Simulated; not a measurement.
The radon ion Rn4+, configuration [Hg] 6p2. Method: scalar-relativistic Kohn-Sham, PBE, spin-polarised, spherical densities, finite nucleus; open shells are filled with parallel spins first (spin-orbit coupling, left out, can overturn this in heavy ions); Fermi nuclear charge, rms radius 5.6915 fm; computed with a radial shooting solver on a logarithmic mesh with Libxc functionals.

Radial electron density D(r) = 4 pi r^2 rho(r):

```
   r/bohr * D(r) (the largest magnitude, 164, reaches the edge; | marks zero)
 0.002224 |              *
  0.00299 |                   *
 0.004019 |                          *
 0.005404 |                                 *
 0.007265 |                                      *
 0.009768 |                                        *
  0.01313 |                                      *
  0.01766 |                                   *
  0.02374 |                                     *
  0.03192 |                                              *
  0.04291 |                                                      *
  0.05769 |                                                   *
  0.07757 |                                           *
   0.1043 |                                               *
   0.1402 |                                                   *
   0.1885 |                                    *
   0.2534 |                               *
   0.3407 |                                   *
   0.4581 |                      *
   0.6159 |           *
   0.8281 |         *
    1.113 |     *
    1.497 |  *
    2.012 |*
    2.706 *
    3.638 *
    4.891 *
```

D(r) has 4 maxima, at r = 0.00977, 0.0465, 0.129, 0.327 bohr, and minima at 0.0191, 0.0827, 0.232 bohr, inside which lie 1.85, 10.95, 30.06 electrons.

Run time: the calculation behind this took 0.32 s (wall time) on one thread (processor not recorded).
